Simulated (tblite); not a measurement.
Parent: `[CH3:1][C@H:2]([SiH3:3])[C:4]#[N:5]`, C3H7NSi.

Structures optimised with GFN2-xTB, isolated species. One conformer each, not checked by frequencies here.

```json
{"coordinate of the parent": "C1–C2", "value": "1.531 Å"}
{"coordinate of the parent": "C2–Si3", "value": "1.926 Å"}
{"coordinate of the parent": "C2–C4", "value": "1.432 Å"}
{"coordinate of the parent": "C4≡N5", "value": "1.145 Å"}
{"coordinate of the parent": "C1–C2–Si3", "value": "112.3°"}
{"coordinate of the parent": "C1–C2–C4", "value": "110.1°"}
{"coordinate of the parent": "Si3–C2–C4", "value": "108.8°"}
{"coordinate of the parent": "C2–C4–N5", "value": "178.5°"}
```

How does the shared frame change in `[N:1]#[C:2][CH2:3][CH2:4][C@H:5]([SiH3:6])[C:7]#[N:8]` with C2–C3–C4–C5 64°, C3–C4–C5–Si6 -175°, C5H8N2Si? Atoms pair as C1 = C4, C2 = C5, Si3 = Si6, C4 = C7, N5 = N8 (parent first).

| parent | relative | value in the relative | change |
| --- | --- | --- | --- |
| C1–C2 | C4–C5 | 1.533 Å | +0.002 |
| C2–Si3 | C5–Si6 | 1.927 Å | +0.001 |
| C2–C4 | C5–C7 | 1.431 Å | -0.001 |
| C4≡N5 | C7≡N8 | 1.145 Å | 0.000 |
| C1–C2–Si3 | C4–C5–Si6 | 112.2° | -0.1 |
| C1–C2–C4 | C4–C5–C7 | 110.0° | -0.1 |
| Si3–C2–C4 | Si6–C5–C7 | 108.9° | +0.1 |
| C2–C4–N5 | C5–C7–N8 | 178.1° | -0.4 |

No shared bond changes by more than 0.004 Å. Bonds of the relative outside the shared frame: N1≡C2 1.143, C2–C3 1.441, C3–C4 1.537 Å. Point group C1 → C1.

How does the shared frame change in `[N:1]#[C:2][C@@H:3]([SiH3:4])[CH2:5][c:6]1[cH:7][cH:8][cH:9][o:10]1` with C2–C3–C5–C6 -178°, C3–C5–C6–C7 120°, C7H9NOSi? Atoms pair as C1 = C5, C2 = C3, Si3 = Si4, C4 = C2, N5 = N1 (parent first).

```csv
parent,relative,value in the relative,change
C1–C2,C5–C3,1.540 Å,+0.009
C2–Si3,C3–Si4,1.926 Å,0.000
C2–C4,C3–C2,1.430 Å,-0.002
C4≡N5,C2≡N1,1.145 Å,0.000
C1–C2–Si3,C5–C3–Si4,112.5°,+0.2
C1–C2–C4,C5–C3–C2,109.8°,-0.3
Si3–C2–C4,Si4–C3–C2,109.2°,+0.4
C2–C4–N5,C3–C2–N1,178.7°,+0.2
```

Of the parent's bonds, C1–C2 changes most (+0.009 Å). Bonds of the relative outside the shared frame: C5–C6 1.488, C6–C7 1.364, C7–C8 1.417, C8–C9 1.358, C9–O10 1.345, C6–O10 1.351 Å. Point group C1 → C1.

How does the shared frame change in `[N:1]#[C:2][C@H:3]([SiH3:4])[CH2:5][CH:6]=[O:7]` with C2–C3–C5–C6 -167°, C3–C5–C6–O7 0°, C4H7NOSi? Atoms pair as C1 = C5, C2 = C3, Si3 = Si4, C4 = C2, N5 = N1 (parent first).

```
   parent   relative  value in the relative  change
    C1–C2      C5–C3                1.531 Å   0.000
   C2–Si3     C3–Si4                1.930 Å  +0.004
    C2–C4      C3–C2                1.431 Å  -0.001
    C4≡N5      C2≡N1                1.145 Å   0.000
C1–C2–Si3  C5–C3–Si4                 113.1°    +0.8
 C1–C2–C4   C5–C3–C2                 109.9°    -0.2
Si3–C2–C4  Si4–C3–C2                 109.0°    +0.2
 C2–C4–N5   C3–C2–N1                 178.7°    +0.2
```

Of the parent's bonds, C2–Si3 changes most (+0.004 Å). Bonds of the relative outside the shared frame: C5–C6 1.498, C6=O7 1.198 Å. Point group C1 → C1.

How does the shared frame change in `[CH3:1][C:2](=[O:3])[O:4][CH2:5][C@H:6]([SiH3:7])[C:8]#[N:9]` with C1–C2–O4–C5 -177°, C2–O4–C5–C6 173°, O4–C5–C6–Si7 -33°, C5H9NO2Si? Atoms pair as C1 = C5, C2 = C6, Si3 = Si7, C4 = C8, N5 = N9 (parent first).

| parent | relative | value in the relative | change |
| --- | --- | --- | --- |
| C1–C2 | C5–C6 | 1.522 Å | -0.009 |
| C2–Si3 | C6–Si7 | 1.932 Å | +0.006 |
| C2–C4 | C6–C8 | 1.428 Å | -0.004 |
| C4≡N5 | C8≡N9 | 1.145 Å | 0.000 |
| C1–C2–Si3 | C5–C6–Si7 | 108.1° | -4.2 |
| C1–C2–C4 | C5–C6–C8 | 110.9° | +0.8 |
| Si3–C2–C4 | Si7–C6–C8 | 110.8° | +2.0 |
| C2–C4–N5 | C6–C8–N9 | 178.5° | 0.0 |

Of the parent's bonds, C1–C2 changes most (-0.009 Å). Bonds of the relative outside the shared frame: C1–C2 1.503, C2=O3 1.200, C2–O4 1.343, O4–C5 1.426 Å. Point group C1 → C1.

All values are computed, not measured.

Timing: 5 timed runs behind this (GFN2-xTB geometry optimisation; inputs of 12 to 19 atoms) took 0.35 to 3.7 s of wall time each (median 2.4 s), on one thread of Intel Xeon at 2.5 GHz. The hosts were shared with other jobs, which can slow a run.
